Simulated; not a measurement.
All-electron atom: Cs4+ in [Kr] 4d10 5s2 5p1 5d2 (not the ground configuration).

All-electron calculation, Dirac Kohn-Sham, LDA (Slater exchange, Perdew-Wang correlation), spin-unpolarised, spherical densities, finite nucleus; open shells fill j = l - 1/2 first; Fermi nuclear charge, rms radius 4.8041 fm. Program: a radial shooting solver on a logarithmic mesh with Libxc functionals.

Energy parts (eV):
| part | energy |
|---|---|
| total | -211663.62 |
| kinetic | 225340.01 |
| electron-nucleus | -512432.70 |
| Hartree | 80459.26 |
| exchange-correlation | -5030.19 |

Orbitals (lengths in bohr, moments of r in powers of bohr):
orbital  occ.  eigenvalue (eV)      <r^4>   <1/r>  small-component weight
1s1/2       2        -35780.24  2.252e-06   59.34                4.11e-02
2s1/2       2        -5652.914  0.0003778   13.91                8.85e-03
2p1/2       2        -5323.983  0.0002395   13.90                8.89e-03
2p3/2       4        -4972.135  0.0002916   12.73                8.41e-03
3s1/2       2        -1213.421    0.01593   4.982                2.65e-03
3p1/2       2        -1075.648    0.01501   4.897                2.60e-03
3p3/2       4        -1008.243    0.01746   4.607                2.47e-03
3d3/2       4        -765.0633    0.01383   4.469                2.35e-03
3d5/2       6        -750.7355    0.01449   4.395                2.31e-03
4s1/2       2        -267.6548     0.4331   2.040                7.94e-04
4p1/2       2        -218.1152     0.5222   1.935                7.32e-04
4p3/2       4        -204.1854     0.6062   1.840                6.89e-04
4d3/2       4        -123.3075      1.022   1.611                5.50e-04
4d5/2       6        -120.9761      1.072   1.588                5.39e-04
5s1/2       2         -69.4344      12.19  0.8220                1.87e-04
5p1/2       1         -55.5477      18.34  0.7395                1.56e-04
5p3/2       0         -53.2239      20.91  0.7107                1.48e-04
4f5/2       0         -34.9739      9.961   1.010                2.37e-04
4f7/2       0         -34.7985      10.19   1.003                2.35e-04
5d3/2       2         -33.5236      55.88  0.5537                9.62e-05
5d5/2       0         -33.2183      57.77  0.5485                9.49e-05
6s1/2       0         -28.2518      194.2  0.4018                6.22e-05

The highest occupied level is 5d3/2 at -33.524 eV. The configuration is held as typed, so some empty levels lie below it. The density falls to 0.001 e/bohr^3 at r = 3.83 bohr. Summed over all electrons, <r^2> = 36.31 bohr^2, which gives a Langevin (diamagnetic) susceptibility term of -28.8 x 10^-6 cm^3/mol. The electron density at the nucleus is 2.951e+05 e/bohr^3.

Timing: the calculation behind this took 0.13 s of wall time on one thread (processor not recorded).
